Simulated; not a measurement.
All-electron atom: Ir XII in [Kr] 4d10 4f14 5s2 5p4. Calculated with a radial shooting solver on a logarithmic mesh with Libxc functionals: scalar-relativistic Kohn-Sham, PBEsol, spin-polarised, spherical densities, finite nucleus; open shells are filled with parallel spins first (spin-orbit coupling, left out, can overturn this in heavy ions); Fermi nuclear charge, rms radius 5.4032 fm.

Normalised radial functions P(r) = r R(r), r in bohr:

r,4f down,5p up
0.001463,0.0000,0.0045
0.001676,0.0000,0.0056
0.001921,0.0000,0.0070
0.0022,0.0000,0.0088
0.002521,0.0000,0.0110
0.002888,0.0000,0.0137
0.003283,0.0000,0.0169
0.003761,0.0000,0.0211
0.004309,0.0000,0.0263
0.004936,0.0000,0.0327
0.005656,0.0000,0.0405
0.006479,0.0000,0.0500
0.007423,0.0000,0.0615
0.008505,0.0001,0.0754
0.009666,0.0001,0.0907
0.01107,0.0002,0.1098
0.01269,0.0003,0.1318
0.01454,0.0005,0.1566
0.01665,0.0007,0.1841
0.01908,0.0012,0.2133
0.02186,0.0019,0.2431
0.02504,0.0031,0.2715
0.02846,0.0049,0.2946
0.03261,0.0077,0.3116
0.03736,0.0122,0.3168
0.0428,0.0190,0.3052
0.04904,0.0292,0.2720
0.05618,0.0444,0.2132
0.06437,0.0666,0.1273
0.07375,0.0981,0.0164
0.08382,0.1391,-0.1039
0.09603,0.1978,-0.2358
0.11,0.2753,-0.3524
0.126,0.3741,-0.4296
0.1444,0.4954,-0.4435
0.1654,0.6379,-0.3761
0.1895,0.7966,-0.2234
0.2172,0.9627,-0.0010
0.2468,1.1141,0.2383
0.2828,1.2551,0.4727
0.324,1.3596,0.6267
0.3712,1.4134,0.6495
0.4252,1.4084,0.5166
0.4872,1.3444,0.2400
0.5582,1.2283,-0.1333
0.6395,1.0722,-0.5321
0.7268,0.9029,-0.8616
0.8327,0.7149,-1.1009
0.954,0.5340,-1.1887
1.093,0.3731,-1.1228
1.252,0.2413,-0.9372
1.435,0.1426,-0.6911
1.644,0.0759,-0.4478
1.883,0.0358,-0.2528
2.14,0.0155,-0.1283
2.452,0.0054,-0.0527
2.809,0.0016,-0.0178
3.218,0.0004,-0.0048

4f down: eigenvalue -251.54 eV, 0 radial nodes, <r> = 0.520 bohr, 90 % of the charge inside 0.833 bohr. 5p up: eigenvalue -231.24 eV, 3 radial nodes at r = 0.0751, 0.217, 0.533 bohr, <r> = 1.03 bohr, 90 % of the charge inside 1.45 bohr.

Cost: the run behind this took 0.2 s on one thread (processor not recorded).
